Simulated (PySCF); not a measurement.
CH5SbTe2. Atoms are numbered in the order given.

```xyz
9

Sb     0.4592     1.0008     0.0000
C     -1.5806     1.8192     0.0000
H     -1.7033     2.4372     0.9004
H     -1.7033     2.4372    -0.9004
H     -2.3286     1.0151     0.0000
Te    -0.1082    -0.6355    -2.2201
H      1.5239    -0.8758    -2.4939
Te    -0.1082    -0.6355     2.2201
H      1.5239    -0.8758     2.4939
```

The structure is a stationary point at B3LYP-D3(BJ)/def2-SVP. The structure was generated by enumeration; whether it is a known compound was not checked. The def2 effective core potentials stand for the cores of Sb, Te; spin–orbit coupling is left out.

These are PySCF with PBE0/def2-TZVP values and carry that method's errors.

Atomic charges (e):

| atom | Löwdin | Mulliken |
|---|---|---|
| Sb1 | 0.20 | 0.35 |
| C2 | -0.54 | -0.57 |
| H3 | 0.12 | 0.16 |
| H4 | 0.12 | 0.16 |
| H5 | 0.12 | 0.16 |
| Te6 | -0.01 | -0.20 |
| H7 | 0.00 | 0.07 |
| Te8 | -0.01 | -0.20 |
| H9 | 0.00 | 0.07 |
